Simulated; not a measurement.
Bi31+, 52 electrons, occupied as [Ar] 3d10 4s2 4p4 4d10 4f6 5f2 (not the ground configuration). Calculated with a radial shooting solver on a logarithmic mesh with Libxc functionals: scalar-relativistic Kohn-Sham, LDA (Slater exchange, Perdew-Wang correlation), spin-polarised, spherical densities, finite nucleus; open shells are filled with parallel spins first (spin-orbit coupling, left out, can overturn this in heavy ions); Fermi nuclear charge, rms radius 5.5211 fm.

Unscreened Slater integrals over Kohn-Sham orbitals (eV). They are taken over the spin-up orbitals. Empty in this configuration: 5s.

\begin{tabular}{lr}
integral & value \\ \hline
F0(5f,5f) & 31.751 \\
F2(5f,5f) & 16.323 \\
F4(5f,5f) & 11.215 \\
F6(5f,5f) & 8.5284 \\
F0(5f,4f) & 39.819 \\
F2(5f,4f) & 13.025 \\
F4(5f,4f) & 6.7549 \\
F6(5f,4f) & 4.4247 \\
G0(5f,4f) & 3.7387 \\
G2(5f,4f) & 5.1578 \\
G4(5f,4f) & 4.1961 \\
G6(5f,4f) & 3.3472 \\
F0(5f,4d) & 39.228 \\
F2(5f,4d) & 12.656 \\
F4(5f,4d) & 6.2840 \\
G1(5f,4d) & 2.5668 \\
G3(5f,4d) & 2.9587 \\
G5(5f,4d) & 2.5969 \\
F0(5f,4p) & 39.330 \\
F2(5f,4p) & 12.529 \\
G2(5f,4p) & 2.4076 \\
G4(5f,4p) & 2.3923 \\
F0(5f,5s) & 33.769 \\
G3(5f,5s) & 13.042 \\
F0(4f,4f) & 66.810 \\
F2(4f,4f) & 35.369 \\
F4(4f,4f) & 23.075 \\
F6(4f,4f) & 16.881 \\
F0(4f,4d) & 64.430 \\
F2(4f,4d) & 32.268 \\
F4(4f,4d) & 21.000 \\
G1(4f,4d) & 34.139 \\
G3(4f,4d) & 23.233 \\
G5(4f,4d) & 16.976 \\
F0(4f,4p) & 64.930 \\
F2(4f,4p) & 32.982 \\
G2(4f,4p) & 26.926 \\
G4(4f,4p) & 19.558 \\
F0(4f,5s) & 43.817 \\
G3(4f,5s) & 4.7849 \\
F0(4d,4d) & 63.266 \\
F2(4d,4d) & 32.312 \\
F4(4d,4d) & 21.930 \\
F0(4d,4p) & 63.657 \\
F2(4d,4p) & 32.720 \\
G1(4d,4p) & 40.979 \\
G3(4d,4p) & 26.115 \\
F0(4d,5s) & 43.446 \\
G2(4d,5s) & 5.0379 \\
F0(4p,4p) & 64.202 \\
F2(4p,4p) & 33.531 \\
F0(4p,5s) & 43.584 \\
G1(4p,5s) & 4.3466 \\
F0(5s,5s) & 36.513 \\
\end{tabular}

Derived for the open shells (J is the average intra-shell exchange parameter used in DFT+U). 4p: J = F2/5 = 6.706 eV. 4f: F4/F2 = 0.652, F6/F2 = 0.477, J = (286 F2 + 195 F4 + 250 F6)/6435 = 2.927 eV. 5f: F4/F2 = 0.687, F6/F2 = 0.522, J = (286 F2 + 195 F4 + 250 F6)/6435 = 1.397 eV.

The calculation behind this took 0.3 s of wall time on one thread (processor not recorded).
